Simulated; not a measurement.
Isolated molecules relaxed with PBE0-D4/def2-TZVP; ΔE leaves out vibrations. CCSD(T)/CBS adds triple-zeta CCSD(T) − MP2 to the extrapolated MP2 energy (def2 sets, frozen cores). Functionals use def2-TZVPP. B3LYP here is the variant with VWN-RPA as its local correlation; programs differ in this. For Br outer-core shells are correlated without core-valence functions, which leaves a few kJ/mol of doubt a bond. Scalar relativity is left out up to krypton. One conformer a species, not always the lowest.

Consider the redistribution: `[CH3][Al]([SiH3])[Br]` + `CO[SiH](N)F` → `[CH3][Al]([NH2])[Br]` + `CO[SiH](F)[SiH3]`.

```
             level  ΔE (kJ/mol)
         r2SCAN-D4         -8.0
           ωB97X-V         -8.4
            r2SCAN         -7.9
             B3LYP         -9.9
SCS-MP2/def2-TZVPP         -9.5
CCSD(T)/def2-TZVPP         -6.9
      HF/CBS(def2)         -2.8
    CCSD/CBS(def2)         -6.2
```

Q: What does CCSD(T)/CBS give? (An estimate is asked.)

A: Computed: -6.8 kJ/mol. The listed levels differ from it by -1.2, -1.6, -1.1, -3.1, -2.7, -0.1, 4.0, 0.6 kJ/mol.

Largest T1 diagnostic among the species: 0.012.

In def2-TZVPP, CCSD(T) changes the Hartree–Fock value by −4.4 kJ/mol (the triples alone add −0.7 kJ/mol) and MP2 changes it by −6.5 kJ/mol. From PBE to PBE0 (25 % exact exchange), in def2-TZVPP and without D4, ΔE moves by +4.0 kJ/mol.

CCSD(T)/CBS has its own doubt, a few kJ/mol and more with outer-core shells, so smaller differences from it don't rank the levels.

Wall times of runs on species here (9 to 12 atoms): PBE0-D4/def2-TZVPP single point (4 runs), 1.4 to 3.5 s each; wB97X-V/def2-TZVPP single point (4 runs), 3.3 to 9.5 s each; PBE0-D4/def2-TZVP relaxation (4 runs), 13 to 49 s each; CCSD(T)/def2-TZVPP single point (4 runs), 25 s to 3.9 min each. They ran on 4 threads of Arm Neoverse V1 (where recorded). Some hosts were shared, so the times are rough. The program was a development build.
